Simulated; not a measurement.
Geometry (Å), basis def2-TZVPD:
```xyz
2

Cl     0.00000     0.00000    -1.39210
Br     0.00000     0.00000     0.67616
```

Output of a run of the program:

```
WARN dft: RAYON_NUM_THREADS=1 ignored (pool sized by the plan → 1); use --threads N
Functional definition: wB97M-V
integrals: 0.05 GiB planned
729 factors; their error is unknown
integrals: 0.08 GiB planned
134 factors; integrals over basis functions are off by at most 9.1e-5 eV
mean field: 0.68 GiB planned
mean field evaluation 1: about -82552.5142 eV, gradient 1.2e1 eV
mean field evaluation 2: about -82552.5185 eV, gradient 1.2e1 eV
mean field evaluation 4: about -82553.1455 eV, gradient 4.9e-1 eV
mean field evaluation 8: about -82553.3506 eV, gradient 1.1e-2 eV
mean field evaluation 16: about -82553.3506 eV, gradient 6.8e-5 eV
mean field -82553.35060458 eV, -3033.7796780473 hartree, gradient 6.8e-5 eV, S^2 0.753861; 0 other end points of the search recorded, 0 dependent functions left out
the calculation of the forces begins
reference -82553.35064054 eV, -3033.7796793689 hartree; 26, 25 occupied and 77, 78 virtual orbitals, 729 factors
Total energy: -82553.35064054 eV, -3033.7796793689 hartree
Atom 0 at    -0.000000    -0.000000    -1.392103 Å, force     0.000000     0.000000     0.760220 eV/Å
Atom 1 at     0.000000     0.000000     0.676164 Å, force    -0.000000    -0.000000    -0.760220 eV/Å
Dipole moment:    -0.000000     0.000000    -0.070726 e Å
```

Write an input that produces this run.

Several could match; the one computed here: 
Input:
```yaml
crystal:
  periodic: [false, false, false]
  atoms:
    - {symbol: Cl, position_ang: [-0.00000000, -0.00000000, -1.39210320]}
    - {symbol: Br, position_ang: [0.00000000, 0.00000000, 0.67616441]}
basis:
  gaussian:
    orbitals: def2-TZVPD
hamiltonian:
  xc: {name: wB97M-V}
total_charge: 1
magnetization: {spin_polarized: true, initial_magnetization: 1}
output: {forces: true}
```
